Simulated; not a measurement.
All-electron atom: U+ in [Rn] 5f3 6d1 7s1 (not the ground configuration).

All-electron calculation, scalar-relativistic Kohn-Sham, r2SCAN, spin-unpolarised, spherical densities, finite nucleus; meta-GGA in the generalised Kohn-Sham scheme; Fermi nuclear charge, rms radius 5.8571 fm. Program: a radial shooting solver on a logarithmic mesh with Libxc functionals.

Energy parts (hartree):
| part | energy |
|---|---|
| total | -27964.4321 |
| kinetic | 32843.5782 |
| electron-nucleus | -70725.2445 |
| Hartree | 10389.1110 |
| exchange-correlation | -471.8769 |

Orbitals (lengths in bohr, moments of r in powers of bohr; r(max) is where P^2 peaks; r(90%) holds 90 % of the orbital's charge):
| orbital | occ. | eigenvalue (hartree) | r(90%) | r(max) |
|---|---|---|---|---|
| 1s | 2 | -4265.020 | 0.0253 | 0.008129 |
| 2s | 2 | -799.0271 | 0.0896 | 0.04830 |
| 2p | 6 | -664.2140 | 0.0874 | 0.04127 |
| 3s | 2 | -202.4666 | 0.217 | 0.1366 |
| 3p | 6 | -164.8996 | 0.228 | 0.1394 |
| 3d | 10 | -132.1263 | 0.214 | 0.1141 |
| 4s | 2 | -52.08291 | 0.458 | 0.3044 |
| 4p | 6 | -39.76498 | 0.497 | 0.3251 |
| 4d | 10 | -27.26988 | 0.529 | 0.3283 |
| 4f | 14 | -14.04758 | 0.549 | 0.2861 |
| 5s | 2 | -11.78269 | 0.944 | 0.6344 |
| 5p | 6 | -7.98664 | 1.07 | 0.7037 |
| 5d | 10 | -3.93254 | 1.29 | 0.7956 |
| 5f | 3 | -0.33482 | 2.42 | 1.059 |
| 6s | 2 | -2.02214 | 2.10 | 1.355 |
| 6p | 6 | -1.10645 | 2.62 | 1.614 |
| 6d | 1 | -0.28400 | 4.55 | 2.325 |
| 7s | 1 | -0.33443 | 5.48 | 3.399 |

The highest occupied level is 6d at -7.728 eV. Summed over all electrons, <r^2> = 80.50 bohr^2, which gives a Langevin (diamagnetic) susceptibility term of -63.8 x 10^-6 cm^3/mol. The electron density at the nucleus is 6.763e+06 e/bohr^3 (large components only).

Run time: the run behind this took 0.19 s on one thread (processor not recorded).
